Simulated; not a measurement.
Q: These are the eigenvalues of the occupied orbitals of an atom or ion with whole-number occupations (hartree). All-electron calculation, non-relativistic Kohn-Sham, TPSS, spin-polarised, spherical densities, point nucleus; meta-GGA in the generalised Kohn-Sham scheme. Program: a radial shooting solver on a logarithmic mesh with Libxc functionals.

| orbital | eigenvalue |
|---|---|
| 1s down | -4583.168 |
| 1s up | -4583.168 |
| 2s up | -891.9954 |
| 2s down | -891.9916 |
| 2p up | -868.4896 |
| 2p down | -868.4872 |
| 3s up | -302.9570 |
| 3s down | -302.8546 |
| 3p up | -291.6321 |
| 3p down | -291.5394 |
| 3d up | -270.7225 |
| 3d down | -270.6551 |
| 4s up | -140.1611 |
| 4s down | -140.0782 |
| 4p up | -134.7966 |
| 4p down | -134.7089 |
| 4d up | -125.1107 |
| 4d down | -125.0094 |
| 4f up | -112.8154 |

Which element is it, and in what charge state? The configuration may be excited. Open shells, if any, are filled with parallel spins first.

A: Z = 101, mendelevium, charge +54: Md54+ in [Kr] 4d10 4f1. The list shows which subshells hold electrons but not how many an open one holds; the 1s level, -4583.2 hartree, gives Z - s = 95.7 by -(Z - s)^2/2, which with screening narrows Z to a few neighbours, and the depths of the outer levels then fix element, charge and occupations together.

Cost: the run behind this took 0.17 s on one thread (processor not recorded).
